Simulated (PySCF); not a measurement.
Ground-state electric properties of a mixed set of molecules.

All values: PBE0/pcSseg-1 (PySCF) at GFN2-xTB geometries, gas phase, one conformer each.

Question: Rank by the highest IAO charge on any atom, highest value first.
A. `CCO[SiH](N)N`
B. `[SiH3]N([Si@@H](C#N)S)[SiH3]`
C. `C/N=C\[C@H](C)/C=C\F`
D. `C#C[SiH3]`

Answer: A (+1.342 e), B (+0.963 e), D (+0.636 e), C (+0.161 e).

Question: Rank by HOMO–LUMO gap, lowest first.
A. `N#C[Si@@H](S)N([SiH3])[SiH3]`
B. `C([SiH3])#C`
C. `C/N=C\[C@H](C)/C=C\F`

Answer: C (6.20 eV), A (6.84 eV), B (8.39 eV).

Question: Rank by dipole moment, highest first.
A. `[CH3:1]/[N:2]=[CH:3]\[C@H:4]([CH3:5])/[CH:6]=[CH:7]\[F:8]` with N2–C3–C4–C5 -140°, C3–C4–C6–C7 -108°
B. `[CH3:1][CH2:2][O:3][SiH:4]([NH2:5])[NH2:6]` with C1–C2–O3–Si4 157°, C2–O3–Si4–N5 65°, O3–Si4–N5–H 172° and -52°, O3–Si4–N6–H -28° and -163°
C. `[N:1]#[C:2][Si@@H:3]([SH:4])[N:5]([SiH3:6])[SiH3:7]` with C2–Si3–S4–H -41°, C2–Si3–N5–Si6 -126°
D. ethynylsilane, `C#C[SiH3]`

Answer: C (2.84 D), A (2.10 D), B (1.92 D), D (0.10 D).

All values together:

```json
{"SMILES": "N#C[Si@@H](S)N([SiH3])[SiH3]", "formula": "CH8N2SSi3", "μ (D)": "2.84", "HOMO (eV)": "-7.97", "LUMO (eV)": "-1.13", "lowest IAO charge (e)": "-1.036 (N)", "highest IAO charge (e)": "+0.963 (Si)", "lowest Hirshfeld charge (e)": "-0.346 (N)", "highest Hirshfeld charge (e)": "+0.397 (Si)"}
{"SMILES": "CCO[SiH](N)N", "formula": "C2H10N2OSi", "μ (D)": "1.92", "HOMO (eV)": "-7.16", "LUMO (eV)": "1.26", "lowest IAO charge (e)": "-0.878 (N)", "highest IAO charge (e)": "+1.342 (Si)", "lowest Hirshfeld charge (e)": "-0.336 (N)", "highest Hirshfeld charge (e)": "+0.451 (Si)"}
{"SMILES": "C#C[SiH3]", "formula": "C2H4Si", "μ (D)": "0.10", "HOMO (eV)": "-8.27", "LUMO (eV)": "0.13", "lowest IAO charge (e)": "-0.326 (C)", "highest IAO charge (e)": "+0.636 (Si)", "lowest Hirshfeld charge (e)": "-0.157 (C)", "highest Hirshfeld charge (e)": "+0.344 (Si)"}
{"SMILES": "C/N=C\\[C@H](C)/C=C\\F", "formula": "C6H10FN", "μ (D)": "2.10", "HOMO (eV)": "-6.58", "LUMO (eV)": "-0.38", "lowest IAO charge (e)": "-0.413 (C)", "highest IAO charge (e)": "+0.161 (H)", "lowest Hirshfeld charge (e)": "-0.160 (N)", "highest Hirshfeld charge (e)": "+0.061 (H)"}
```

Conformers: `[N:1]#[C:2][Si@@H:3]([SH:4])[N:5]([SiH3:6])[SiH3:7]` with C2–Si3–S4–H -41°, C2–Si3–N5–Si6 -126°; `[CH3:1][CH2:2][O:3][SiH:4]([NH2:5])[NH2:6]` with C1–C2–O3–Si4 157°, C2–O3–Si4–N5 65°, O3–Si4–N5–H 172° and -52°, O3–Si4–N6–H -28° and -163°; `[CH3:1]/[N:2]=[CH:3]\[C@H:4]([CH3:5])/[CH:6]=[CH:7]\[F:8]` with N2–C3–C4–C5 -140°, C3–C4–C6–C7 -108°.

Time and hardware: 4 timed runs behind this (PBE0/pcSseg-1 NMR shielding; inputs of 7 to 18 atoms) took 3.4 s to 1.8 min of wall time each, on one thread of various Arm Neoverse and Intel Xeon processors (where recorded). Some hosts were shared, so the times are rough.
